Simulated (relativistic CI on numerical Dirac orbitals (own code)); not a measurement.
**Inner-shell lines of Rb2+**

Calculated at this level of theory: Dirac-Coulomb-Breit CI, orbitals from a KLI potential per configuration, a model potential for QED, valence Slater integrals scaled by 0.85 (own radial code, finite nucleus).

Configurations in the expansion (outside the closed core 2s2 2p6 3s2 3p6 3d10): 1s²4s²4p⁵, 1s4s²4p⁶, 1s4s²4p⁵5p, 1s²4s4p⁶, 1s4s4p⁶5p. Levels of other configurations are missing.

The table holds the strongest lines. The upper levels have an inner-shell vacancy. Auger decay, open to those above the ionisation limit, is not computed, and radiative decays to configurations outside the model are missing too. Absolute energies can be off by a few tenths of a per cent, so close lines can change order. LS names give the leading component, which can be well under half, for lower levels too. Brackets number the levels in order of energy.

```csv
E (eV),Upper,Lower,A (s⁻¹),gA (s⁻¹)
15184.1,1s4s²4p⁶ ²S1/2 [4],1s²4s²4p⁵ ²P°1/2 [2],1.37e+13,2.73e+13
15185.1,1s4s²4p⁶ ²S1/2 [4],1s²4s²4p⁵ ²P°3/2 [1],2.66e+13,5.33e+13
15211.3,1s4s²4p⁵5p ²S1/2 [6],1s²4s²4p⁵ ²P°1/2 [2],1.78e+11,3.56e+11
15211.6,1s4s²4p⁵5p ⁴D3/2 [9],1s²4s²4p⁵ ²P°1/2 [2],6.23e+09,2.49e+10
15211.8,1s4s²4p⁵5p ²P3/2 [11],1s²4s²4p⁵ ²P°1/2 [2],6.86e+09,2.74e+10
15211.9,1s4s²4p⁵5p ²P1/2 [12],1s²4s²4p⁵ ²P°1/2 [2],1.48e+10,2.96e+10
15212.0,1s4s²4p⁵5p ⁴S3/2 [5],1s²4s²4p⁵ ²P°3/2 [1],3.69e+09,1.47e+10
15212.0,1s4s²4p⁵5p ²P3/2 [14],1s²4s²4p⁵ ²P°1/2 [2],5.83e+10,2.33e+11
15212.3,1s4s²4p⁵5p ²S1/2 [6],1s²4s²4p⁵ ²P°3/2 [1],3.12e+12,6.24e+12
15212.4,1s4s²4p⁵5p ⁴D5/2 [7],1s²4s²4p⁵ ²P°3/2 [1],1.14e+12,6.82e+12
15212.4,1s4s²4p⁵5p ⁴P1/2 [15],1s²4s²4p⁵ ²P°1/2 [2],6.29e+10,1.26e+11
15212.6,1s4s²4p⁵5p ⁴D3/2 [9],1s²4s²4p⁵ ²P°3/2 [1],1.18e+11,4.72e+11
15212.6,1s4s²4p⁵5p ²D5/2 [10],1s²4s²4p⁵ ²P°3/2 [1],2.70e+12,1.62e+13
15212.7,1s4s²4p⁵5p ²P3/2 [11],1s²4s²4p⁵ ²P°3/2 [1],2.35e+12,9.42e+12
15212.7,1s4s²4p⁵5p ⁴D1/2 [16],1s²4s²4p⁵ ²P°1/2 [2],3.35e+11,6.71e+11
15212.8,1s4s²4p⁵5p ²D3/2 [17],1s²4s²4p⁵ ²P°1/2 [2],1.37e+12,5.49e+12
15212.8,1s4s²4p⁵5p ²P1/2 [12],1s²4s²4p⁵ ²P°3/2 [1],7.61e+10,1.52e+11
15212.8,1s4s²4p⁵5p ⁴P5/2 [13],1s²4s²4p⁵ ²P°3/2 [1],1.52e+11,9.12e+11
15212.9,1s4s²4p⁵5p ⁴P3/2 [18],1s²4s²4p⁵ ²P°1/2 [2],1.22e+12,4.86e+12
15212.9,1s4s²4p⁵5p ²P3/2 [14],1s²4s²4p⁵ ²P°3/2 [1],1.43e+12,5.71e+12
15213.0,1s4s²4p⁵5p ²P1/2 [20],1s²4s²4p⁵ ²P°1/2 [2],2.73e+12,5.47e+12
15213.0,1s4s²4p⁵5p ²P3/2 [21],1s²4s²4p⁵ ²P°1/2 [2],1.33e+12,5.32e+12
15213.3,1s4s²4p⁵5p ⁴P1/2 [15],1s²4s²4p⁵ ²P°3/2 [1],4.86e+11,9.72e+11
15213.7,1s4s²4p⁵5p ²S1/2 [22],1s²4s²4p⁵ ²P°1/2 [2],6.83e+11,1.37e+12
15213.8,1s4s²4p⁵5p ⁴P3/2 [18],1s²4s²4p⁵ ²P°3/2 [1],7.08e+09,2.83e+10
15213.9,1s4s²4p⁵5p ²D5/2 [19],1s²4s²4p⁵ ²P°3/2 [1],6.82e+09,4.09e+10
15213.9,1s4s²4p⁵5p ²P1/2 [20],1s²4s²4p⁵ ²P°3/2 [1],2.22e+11,4.43e+11
15214.0,1s4s²4p⁵5p ²P3/2 [21],1s²4s²4p⁵ ²P°3/2 [1],8.03e+10,3.21e+11
15214.0,1s4s4p⁶5p ⁴P°1/2 [23],1s²4s4p⁶ ²S1/2 [3],5.93e+10,1.19e+11
15214.1,1s4s4p⁶5p ⁴P°3/2 [24],1s²4s4p⁶ ²S1/2 [3],2.29e+11,9.15e+11
15214.4,1s4s4p⁶5p ²P°3/2 [26],1s²4s4p⁶ ²S1/2 [3],3.38e+12,1.35e+13
15214.4,1s4s4p⁶5p ²P°1/2 [27],1s²4s4p⁶ ²S1/2 [3],3.72e+12,7.43e+12
15214.6,1s4s²4p⁵5p ²S1/2 [22],1s²4s²4p⁵ ²P°3/2 [1],1.23e+11,2.45e+11
15215.0,1s4s4p⁶5p ²P°1/2 [28],1s²4s4p⁶ ²S1/2 [3],3.17e+11,6.33e+11
15215.1,1s4s4p⁶5p ²P°3/2 [29],1s²4s4p⁶ ²S1/2 [3],4.81e+11,1.92e+12
```

Timing: the calculation behind this needed 0.49 s of wall time on one thread (processor not recorded).
